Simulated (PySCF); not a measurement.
# Ionisation energy of Ra⁸⁶⁺ by level of theory

Ra⁸⁶⁺ 1s2 → Ra⁸⁷⁺ 1s1 [1s1/2^1, M_J = 1/2], as a difference of total energies. Computed with PySCF 2.14 in an uncontracted even-tempered set (14 s from 340 bohr⁻², ratio 2.4; 12 p from 450 bohr⁻², ratio 2.4; 3 d from 1400 bohr⁻², ratio 2.6; 3 f from 2100 bohr⁻², ratio 2.6), with the two-component X2C-1e Hamiltonian. Correlated levels: nothing frozen; the 26 highest virtual spinors dropped. "Screened" scales the spin-orbit matrix elements by Boettger's factors to mimic the two-electron term; Breit and QED terms are absent.

```json
{"method": "GHF (screened spin-orbit)", "ionisation energy (eV)": "117204.0"}
{"method": "GMP2 (screened spin-orbit)", "ionisation energy (eV)": "117206.4"}
```

**Question.** How much does correlation contribute at GMP2 (screened spin-orbit)?

**Answer.** 117206.4 − (117204.0) = 2.4 eV, measured against GHF (screened spin-orbit).

For this ion Breit and QED terms and the two-electron picture change, all absent here, outweigh the correlation shift from GHF to GMP2.

For comparison: 116853.5 ± 0.5 eV (theoretical estimate listed by NIST; NIST Atomic Spectra Database, ionization energies).
